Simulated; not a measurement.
Born–Oppenheimer molecular dynamics of CH9BN2 (13 atoms, charge 0, multiplicity 1). It starts at the highest image of a converged band. Of that band: The profile has 2 maxima (images 2, 4) with wells between them (image 3): this band takes more than one step, which may be the mechanism or a detour left from its start path. Neighbouring images differ by up to 2.3 eV, so the band resolves the path poorly. A vibrational analysis at the climbing image gives one clearly imaginary mode, 1592i cm⁻¹: a first-order saddle point.

Method: RKS B3LYP/6-31G*.

```yaml
ensemble: NVE (velocity Verlet)
time_step: 0.5 fs
steps_asked: 200
starting_velocities_drawn_for: 300 K
seed: 3290
```

First frame:

```xyz
13
Properties=species:S:1:pos:R:3
B -0.118 0.424 -0.077
H -0.142 -0.185 1.293
C 1.301 -0.009 -0.658
H 1.341 -1.079 -0.898
H 1.509 0.541 -1.588
H 2.127 0.192 0.036
N -1.323 0.118 -0.833
H -1.350 -0.799 -1.264
H -2.223 0.307 -0.405
N -0.117 1.874 0.598
H -0.988 2.395 0.562
H 0.680 2.473 0.403
H -0.082 0.856 1.408
```

**Question.** What does the run give?

**Answer.** The run went to its last step.

| Quantity | Value |
| --- | --- |
| steps done | 200 |
| time covered | 100 fs |
| mean temperature over the second half | 914 K |
| spread of the potential energy over the second half | 12.1 meV per atom |
| mean potential energy of the second half above the start | -67.2 meV per atom |

The conserved energy stayed within 0.2 meV per atom of its start (net change -0.041 meV per atom), so the integration is sound. The kinetic energy rose, since the run started high on the potential surface and went downhill. It ends in pieces (CH6BN + H3N), so much of that is their flight and rotation, not heat. A run of 0.1 ps of so small a system gives no equilibrium averages. The orbitals stay closed-shell, which can raise the energy where a bond breaks towards radicals; this wasn't checked here.

**Question.** What happens to the structure?

**Answer.** Between its relaxed ends the band would form B1–N10, H2–H13 and break B1–H2, N10–H13. These pairs go: B1–N10 1.60 → 4.25 Å, H2–H13 1.05 → 6.29 Å, B1–H2 1.50 → 1.28 Å, N10–H13 1.30 → 0.99 Å. In the last frame they stand as before the step (other bonds may differ from the relaxed reactants and products). It ends as CH6BN + H3N. Pairs count as bonded within 1.25 times the sum of covalent radii (0.12 Å more for H–H). Another seed would give other details.

**Question.** How do temperature and energy run in time?

**Answer.** 
```csv
time (fs),T (K),potential energy less start (eV),conserved less start (meV/atom)
0,300,0.000,0.00
5,159,0.201,0.09
10,364,-0.091,0.08
15,900,-0.855,-0.15
20,915,-0.875,-0.03
25,807,-0.721,0.02
30,844,-0.772,0.05
35,906,-0.861,-0.04
40,933,-0.901,-0.07
45,998,-0.993,-0.05
50,788,-0.693,0.02
55,888,-0.837,-0.03
60,834,-0.759,-0.02
65,920,-0.881,-0.01
70,848,-0.778,0.10
75,930,-0.895,0.10
80,1143,-1.199,-0.03
85,1067,-1.091,-0.05
90,793,-0.701,0.04
95,860,-0.796,0.07
100,1068,-1.093,-0.04
```

Run time: 5.8 min on 1 thread of Intel(R) Xeon(R) 6975P-C (Granite Rapids) (shared host), peak memory 0.16 GiB.
